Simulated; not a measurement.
## Molecular dynamics of CH$_{2}$ClNSi

input.yaml

```yaml
crystal:
  periodic: [false, false, false]
  atoms:
    - { symbol: "N", position_ang: [0.720701, -2.212929, 0.880129] }
    - { symbol: C, position_ang: [0.418856, -1.154378, 0.473734] }
    - { symbol: Si, position_ang: [-0.051425, 0.527135, -0.168099] }
    - { symbol: Cl, position_ang: [-1.9191, 0.384638, -1.041173] }
    - { symbol: H, position_ang: [0.966783, 0.927439, -1.186362] }
    - { symbol: H, position_ang: [-0.093814, 1.464095, 0.995572] }
basis:
  gaussian: { orbitals: def2-SVP }
hamiltonian:
  xc: pbe
  dispersion: d4
md:
  timestep: 0.25
  n_steps: 150
  ensemble: nve
  temperature: 500.0
  initial_velocities: maxwell_boltzmann
  seed: 646472
  masses: [{ species: H, mass: 2.014 }]
```

Launched with:

```bash
$ dft run input.yaml --threads 1 --pin off --max-ram 2048MiB --backend cpu --events-out ev --progress --plain --runs-dir out
```

It starts from a relaxed structure.

Output, in part (one step line in 2, the closing report, with atoms numbered from 0):

```
md step     0: t =     0.00 fs  T =   500.0 K  F+E_penalty+E_count = -22939.90283082 eV  E_kin = 0.258520 eV  conserved = -22939.64431082 eV  (25 SCF iters)
md step     2: t =     0.50 fs  T =   497.1 K  F+E_penalty+E_count = -22939.90133273 eV  E_kin = 0.257023 eV  conserved = -22939.64430982 eV  (28 SCF iters)
md step     4: t =     1.00 fs  T =   488.4 K  F+E_penalty+E_count = -22939.89683107 eV  E_kin = 0.252526 eV  conserved = -22939.64430526 eV  (28 SCF iters)
md step     6: t =     1.50 fs  T =   474.5 K  F+E_penalty+E_count = -22939.88961985 eV  E_kin = 0.245321 eV  conserved = -22939.64429855 eV  (28 SCF iters)
md step     8: t =     2.00 fs  T =   456.2 K  F+E_penalty+E_count = -22939.88016348 eV  E_kin = 0.235874 eV  conserved = -22939.64428955 eV  (28 SCF iters)
md step    10: t =     2.50 fs  T =   434.7 K  F+E_penalty+E_count = -22939.86903797 eV  E_kin = 0.224758 eV  conserved = -22939.64427994 eV  (21 SCF iters)
md step    12: t =     3.00 fs  T =   411.2 K  F+E_penalty+E_count = -22939.85685885 eV  E_kin = 0.212587 eV  conserved = -22939.64427137 eV  (22 SCF iters)
md step    14: t =     3.50 fs  T =   386.7 K  F+E_penalty+E_count = -22939.84421070 eV  E_kin = 0.199947 eV  conserved = -22939.64426364 eV  (22 SCF iters)
md step    16: t =     4.00 fs  T =   362.3 K  F+E_penalty+E_count = -22939.83159203 eV  E_kin = 0.187334 eV  conserved = -22939.64425817 eV  (22 SCF iters)
md step    18: t =     4.50 fs  T =   338.7 K  F+E_penalty+E_count = -22939.81936999 eV  E_kin = 0.175115 eV  conserved = -22939.64425461 eV  (22 SCF iters)
md step    20: t =     5.00 fs  T =   316.2 K  F+E_penalty+E_count = -22939.80776234 eV  E_kin = 0.163509 eV  conserved = -22939.64425362 eV  (26 SCF iters)
md step    22: t =     5.50 fs  T =   295.1 K  F+E_penalty+E_count = -22939.79683699 eV  E_kin = 0.152582 eV  conserved = -22939.64425460 eV  (22 SCF iters)
md step    24: t =     6.00 fs  T =   275.2 K  F+E_penalty+E_count = -22939.78653688 eV  E_kin = 0.142280 eV  conserved = -22939.64425689 eV  (22 SCF iters)
md step    26: t =     6.50 fs  T =   256.2 K  F+E_penalty+E_count = -22939.77672124 eV  E_kin = 0.132462 eV  conserved = -22939.64425968 eV  (22 SCF iters)
md step    28: t =     7.00 fs  T =   237.8 K  F+E_penalty+E_count = -22939.76721850 eV  E_kin = 0.122956 eV  conserved = -22939.64426204 eV  (22 SCF iters)
md step    30: t =     7.50 fs  T =   219.7 K  F+E_penalty+E_count = -22939.75788173 eV  E_kin = 0.113618 eV  conserved = -22939.64426330 eV  (22 SCF iters)
md step    32: t =     8.00 fs  T =   201.9 K  F+E_penalty+E_count = -22939.74863646 eV  E_kin = 0.104373 eV  conserved = -22939.64426316 eV  (22 SCF iters)
md step    34: t =     8.50 fs  T =   184.2 K  F+E_penalty+E_count = -22939.73951010 eV  E_kin = 0.095249 eV  conserved = -22939.64426105 eV  (22 SCF iters)
md step    36: t =     9.00 fs  T =   167.1 K  F+E_penalty+E_count = -22939.73063899 eV  E_kin = 0.086381 eV  conserved = -22939.64425756 eV  (22 SCF iters)
md step    38: t =     9.50 fs  T =   150.8 K  F+E_penalty+E_count = -22939.72224589 eV  E_kin = 0.077992 eV  conserved = -22939.64425340 eV  (23 SCF iters)
md step    40: t =    10.00 fs  T =   136.1 K  F+E_penalty+E_count = -22939.71459496 eV  E_kin = 0.070345 eV  conserved = -22939.64424952 eV  (22 SCF iters)
md step    42: t =    10.50 fs  T =   123.2 K  F+E_penalty+E_count = -22939.70793259 eV  E_kin = 0.063686 eV  conserved = -22939.64424632 eV  (22 SCF iters)
md step    44: t =    11.00 fs  T =   112.5 K  F+E_penalty+E_count = -22939.70243140 eV  E_kin = 0.058186 eV  conserved = -22939.64424499 eV  (26 SCF iters)
md step    46: t =    11.50 fs  T =   104.3 K  F+E_penalty+E_count = -22939.69814850 eV  E_kin = 0.053902 eV  conserved = -22939.64424623 eV  (21 SCF iters)
md step    48: t =    12.00 fs  T =    98.2 K  F+E_penalty+E_count = -22939.69501274 eV  E_kin = 0.050764 eV  conserved = -22939.64424916 eV  (21 SCF iters)
md step    50: t =    12.50 fs  T =    94.0 K  F+E_penalty+E_count = -22939.69284826 eV  E_kin = 0.048595 eV  conserved = -22939.64425296 eV  (21 SCF iters)
md step    52: t =    13.00 fs  T =    91.2 K  F+E_penalty+E_count = -22939.69142541 eV  E_kin = 0.047169 eV  conserved = -22939.64425650 eV  (21 SCF iters)
md step    54: t =    13.50 fs  T =    89.5 K  F+E_penalty+E_count = -22939.69052890 eV  E_kin = 0.046270 eV  conserved = -22939.64425871 eV  (22 SCF iters)
md step    56: t =    14.00 fs  T =    88.5 K  F+E_penalty+E_count = -22939.69002515 eV  E_kin = 0.045766 eV  conserved = -22939.64425870 eV  (22 SCF iters)
md step    58: t =    14.50 fs  T =    88.3 K  F+E_penalty+E_count = -22939.68991217 eV  E_kin = 0.045656 eV  conserved = -22939.64425632 eV  (22 SCF iters)
md step    60: t =    15.00 fs  T =    89.1 K  F+E_penalty+E_count = -22939.69033820 eV  E_kin = 0.046086 eV  conserved = -22939.64425179 eV  (22 SCF iters)
md step    62: t =    15.50 fs  T =    91.6 K  F+E_penalty+E_count = -22939.69158587 eV  E_kin = 0.047340 eV  conserved = -22939.64424592 eV  (22 SCF iters)
md step    64: t =    16.00 fs  T =    96.3 K  F+E_penalty+E_count = -22939.69402380 eV  E_kin = 0.049784 eV  conserved = -22939.64423975 eV  (22 SCF iters)
md step    66: t =    16.50 fs  T =   104.1 K  F+E_penalty+E_count = -22939.69803676 eV  E_kin = 0.053802 eV  conserved = -22939.64423456 eV  (22 SCF iters)
md step    68: t =    17.00 fs  T =   115.5 K  F+E_penalty+E_count = -22939.70394723 eV  E_kin = 0.059716 eV  conserved = -22939.64423153 eV  (26 SCF iters)
md step    70: t =    17.50 fs  T =   131.0 K  F+E_penalty+E_count = -22939.71194366 eV  E_kin = 0.067712 eV  conserved = -22939.64423147 eV  (22 SCF iters)
md step    72: t =    18.00 fs  T =   150.5 K  F+E_penalty+E_count = -22939.72202722 eV  E_kin = 0.077792 eV  conserved = -22939.64423484 eV  (22 SCF iters)
md step    74: t =    18.50 fs  T =   173.6 K  F+E_penalty+E_count = -22939.73398495 eV  E_kin = 0.089744 eV  conserved = -22939.64424128 eV  (22 SCF iters)
md step    76: t =    19.00 fs  T =   199.5 K  F+E_penalty+E_count = -22939.74739458 eV  E_kin = 0.103144 eV  conserved = -22939.64425079 eV  (22 SCF iters)
md step    78: t =    19.50 fs  T =   227.0 K  F+E_penalty+E_count = -22939.76165529 eV  E_kin = 0.117393 eV  conserved = -22939.64426224 eV  (22 SCF iters)
md step    80: t =    20.00 fs  T =   254.9 K  F+E_penalty+E_count = -22939.77604511 eV  E_kin = 0.131771 eV  conserved = -22939.64427436 eV  (22 SCF iters)
md step    82: t =    20.50 fs  T =   281.4 K  F+E_penalty+E_count = -22939.78979398 eV  E_kin = 0.145508 eV  conserved = -22939.64428601 eV  (22 SCF iters)
md step    84: t =    21.00 fs  T =   305.3 K  F+E_penalty+E_count = -22939.80216387 eV  E_kin = 0.157868 eV  conserved = -22939.64429586 eV  (30 SCF iters)
md step    86: t =    21.50 fs  T =   325.4 K  F+E_penalty+E_count = -22939.81252804 eV  E_kin = 0.168225 eV  conserved = -22939.64430295 eV  (29 SCF iters)
md step    88: t =    22.00 fs  T =   340.7 K  F+E_penalty+E_count = -22939.82043832 eV  E_kin = 0.176132 eV  conserved = -22939.64430649 eV  (29 SCF iters)
md step    90: t =    22.50 fs  T =   350.8 K  F+E_penalty+E_count = -22939.82567369 eV  E_kin = 0.181367 eV  conserved = -22939.64430655 eV  (26 SCF iters)
md step    92: t =    23.00 fs  T =   355.8 K  F+E_penalty+E_count = -22939.82825973 eV  E_kin = 0.183957 eV  conserved = -22939.64430234 eV  (29 SCF iters)
md step    94: t =    23.50 fs  T =   356.2 K  F+E_penalty+E_count = -22939.82846199 eV  E_kin = 0.184167 eV  conserved = -22939.64429502 eV  (29 SCF iters)
md step    96: t =    24.00 fs  T =   352.9 K  F+E_penalty+E_count = -22939.82674317 eV  E_kin = 0.182458 eV  conserved = -22939.64428564 eV  (22 SCF iters)
md step    98: t =    24.50 fs  T =   347.0 K  F+E_penalty+E_count = -22939.82369689 eV  E_kin = 0.179421 eV  conserved = -22939.64427609 eV  (22 SCF iters)
md step   100: t =    25.00 fs  T =   339.8 K  F+E_penalty+E_count = -22939.81996095 eV  E_kin = 0.175695 eV  conserved = -22939.64426641 eV  (22 SCF iters)
md step   102: t =    25.50 fs  T =   332.4 K  F+E_penalty+E_count = -22939.81613325 eV  E_kin = 0.171874 eV  conserved = -22939.64425892 eV  (22 SCF iters)
md step   104: t =    26.00 fs  T =   325.8 K  F+E_penalty+E_count = -22939.81269056 eV  E_kin = 0.168436 eV  conserved = -22939.64425417 eV  (22 SCF iters)
md step   106: t =    26.50 fs  T =   320.4 K  F+E_penalty+E_count = -22939.80993691 eV  E_kin = 0.165684 eV  conserved = -22939.64425250 eV  (22 SCF iters)
md step   108: t =    27.00 fs  T =   316.7 K  F+E_penalty+E_count = -22939.80798211 eV  E_kin = 0.163728 eV  conserved = -22939.64425369 eV  (22 SCF iters)
md step   110: t =    27.50 fs  T =   314.3 K  F+E_penalty+E_count = -22939.80675436 eV  E_kin = 0.162497 eV  conserved = -22939.64425706 eV  (22 SCF iters)
md step   112: t =    28.00 fs  T =   312.9 K  F+E_penalty+E_count = -22939.80604106 eV  E_kin = 0.161779 eV  conserved = -22939.64426171 eV  (22 SCF iters)
md step   114: t =    28.50 fs  T =   311.9 K  F+E_penalty+E_count = -22939.80554691 eV  E_kin = 0.161280 eV  conserved = -22939.64426662 eV  (21 SCF iters)
md step   116: t =    29.00 fs  T =   310.8 K  F+E_penalty+E_count = -22939.80495632 eV  E_kin = 0.160685 eV  conserved = -22939.64427101 eV  (22 SCF iters)
md step   118: t =    29.50 fs  T =   308.9 K  F+E_penalty+E_count = -22939.80398756 eV  E_kin = 0.159713 eV  conserved = -22939.64427417 eV  (22 SCF iters)
md step   120: t =    30.00 fs  T =   305.9 K  F+E_penalty+E_count = -22939.80243127 eV  E_kin = 0.158155 eV  conserved = -22939.64427615 eV  (22 SCF iters)
md step   122: t =    30.50 fs  T =   301.5 K  F+E_penalty+E_count = -22939.80016693 eV  E_kin = 0.155890 eV  conserved = -22939.64427653 eV  (22 SCF iters)
md step   124: t =    31.00 fs  T =   295.7 K  F+E_penalty+E_count = -22939.79716266 eV  E_kin = 0.152887 eV  conserved = -22939.64427578 eV  (22 SCF iters)
md step   126: t =    31.50 fs  T =   288.5 K  F+E_penalty+E_count = -22939.79345810 eV  E_kin = 0.149184 eV  conserved = -22939.64427431 eV  (22 SCF iters)
md step   128: t =    32.00 fs  T =   280.2 K  F+E_penalty+E_count = -22939.78913999 eV  E_kin = 0.144867 eV  conserved = -22939.64427256 eV  (22 SCF iters)
md step   130: t =    32.50 fs  T =   270.9 K  F+E_penalty+E_count = -22939.78431522 eV  E_kin = 0.140045 eV  conserved = -22939.64427032 eV  (22 SCF iters)
md step   132: t =    33.00 fs  T =   260.8 K  F+E_penalty+E_count = -22939.77909007 eV  E_kin = 0.134822 eV  conserved = -22939.64426835 eV  (22 SCF iters)
md step   134: t =    33.50 fs  T =   250.1 K  F+E_penalty+E_count = -22939.77355497 eV  E_kin = 0.129288 eV  conserved = -22939.64426729 eV  (22 SCF iters)
md step   136: t =    34.00 fs  T =   238.9 K  F+E_penalty+E_count = -22939.76777824 eV  E_kin = 0.123512 eV  conserved = -22939.64426650 eV  (22 SCF iters)
md step   138: t =    34.50 fs  T =   227.3 K  F+E_penalty+E_count = -22939.76181239 eV  E_kin = 0.117547 eV  conserved = -22939.64426578 eV  (27 SCF iters)
md step   140: t =    35.00 fs  T =   215.5 K  F+E_penalty+E_count = -22939.75570599 eV  E_kin = 0.111441 eV  conserved = -22939.64426483 eV  (22 SCF iters)
md step   142: t =    35.50 fs  T =   203.6 K  F+E_penalty+E_count = -22939.74952065 eV  E_kin = 0.105257 eV  conserved = -22939.64426332 eV  (22 SCF iters)
md step   144: t =    36.00 fs  T =   191.6 K  F+E_penalty+E_count = -22939.74334956 eV  E_kin = 0.099088 eV  conserved = -22939.64426113 eV  (22 SCF iters)
md step   146: t =    36.50 fs  T =   180.0 K  F+E_penalty+E_count = -22939.73733269 eV  E_kin = 0.093075 eV  conserved = -22939.64425806 eV  (22 SCF iters)
md step   148: t =    37.00 fs  T =   169.1 K  F+E_penalty+E_count = -22939.73166644 eV  E_kin = 0.087412 eV  conserved = -22939.64425410 eV  (22 SCF iters)
md step   150: t =    37.50 fs  T =   159.3 K  F+E_penalty+E_count = -22939.72660385 eV  E_kin = 0.082354 eV  conserved = -22939.64424943 eV  (26 SCF iters)
Total energy: -22939.72662987 eV, -843.0194045425 hartree
Atom 0 at     0.773930    -2.245852     0.886268 Å, force    -0.100950     0.399437    -0.032134 eV/Å
Atom 1 at     0.441130    -1.172129     0.536173 Å, force    -0.290826     0.300161    -0.421121 eV/Å
Atom 2 at    -0.074030     0.546325    -0.183518 Å, force    -0.068275    -1.925358     0.994063 eV/Å
Atom 3 at    -1.924701     0.408723    -1.054293 Å, force    -0.263102     0.017433    -0.098736 eV/Å
Atom 4 at     0.930394     0.699769    -1.219048 Å, force     0.592722     0.592679    -0.474017 eV/Å
Atom 5 at    -0.146645     1.335065     1.059126 Å, force     0.130431     0.615648     0.031945 eV/Å
Dipole moment:    -0.027575     0.704499    -0.184326 e Å
```

All steps were run. The conserved energy stayed within 0.013 meV per atom of its start (net change 0.01 meV per atom), so the integration is sound. A run of 0.037 ps of so small a system gives no equilibrium averages.

The same pairs are bonded in the first frame and the last. Pairs count as bonded within 1.25 times the sum of covalent radii (0.12 Å more for H–H).

Last frame:

```xyz
6
Properties=species:S:1:pos:R:3
N 0.774 -2.246 0.886
C 0.441 -1.172 0.536
Si -0.074 0.546 -0.183
Cl -1.925 0.409 -1.054
H 0.930 0.700 -1.219
H -0.147 1.335 1.059
```

Time of the run: 9.5 min on 1 CPU thread of a shared host.
